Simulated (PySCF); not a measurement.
Cartesian coordinates (Å):
```xyz
5

C      0.5575     0.7647    -0.3293
O      1.6011     0.4081    -0.3275
H     -0.8151    -1.0493     0.8570
H     -0.4554     1.1745    -0.3533
H     -0.8882    -1.2980     0.1530
```
Charge +1, spin multiplicity 1.

Task: What is the computed HOMO–LUMO gap, HOMO, total energy and LUMO (B3LYP-D3(BJ)/def2-TZVP in PySCF)?

Result: 
```yaml
HOMO–LUMO gap: 7.25 eV
HOMO: -17.46 eV
total_energy: -114.7818 Ha
LUMO: -10.20 eV
```
